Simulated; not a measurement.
Effect of the nuclear size on neutral moscovium, [Rn] 5f14 6d10 7s2 7p3. Calculated with a radial shooting solver on a logarithmic mesh with Libxc functionals: Dirac Kohn-Sham, LDA (Slater exchange, Perdew-Wang correlation), spin-unpolarised, spherical densities, finite nucleus; open shells are shared between the two j in proportion to 2j + 1; Fermi nuclear charge, rms radius 6.1 fm. The rms radius is varied about that value; shifts are against it.

| rms radius (fm) | total energy shift (eV) | density at nucleus (e/bohr^3) | 1s1/2 shift (meV) | 2s1/2 shift (meV) | 6s1/2 shift (meV) | 6p1/2 shift (meV) | 7s1/2 shift (meV) | 7p1/2 shift (meV) | 7p3/2 shift (meV) |
|---|---|---|---|---|---|---|---|---|---|
| 5.1148 | -1120 | 5.471e+07 | -391000 | -86800 | -470 | -75.4 | -66.8 | -5.02 | 3.16 |
| 5.7984 | -346 | 4.828e+07 | -121000 | -26800 | -145 | -23.4 | -20.6 | -1.56 | 0.978 |
| 6.1036 | 0 | 4.587e+07 | 0.000 | 0.000 | 0.000 | 0.000 | 0.000 | 0.000 | 0.000 |
| 6.6529 | 623 | 4.209e+07 | 218000 | 48100 | 261 | 42.3 | 37.0 | 2.82 | -1.77 |
| 7.0008 | 1020 | 4e+07 | 356000 | 78600 | 425 | 69.2 | 60.4 | 4.62 | -2.89 |

Slopes of the eigenvalues against <r^2> in GHz/fm^2, as finite differences over the two radii next to the reference (eigenvalue slopes, not the field-shift constants of lines): 1s1/2 7700000, 2s1/2 1700000, 6s1/2 9210, 6p1/2 1490, 7s1/2 1310, 7p1/2 99.6, 7p3/2 -62.3.

Time and hardware: 5 timed runs behind this took 0.25 s of wall time each, on one thread (processor not recorded).
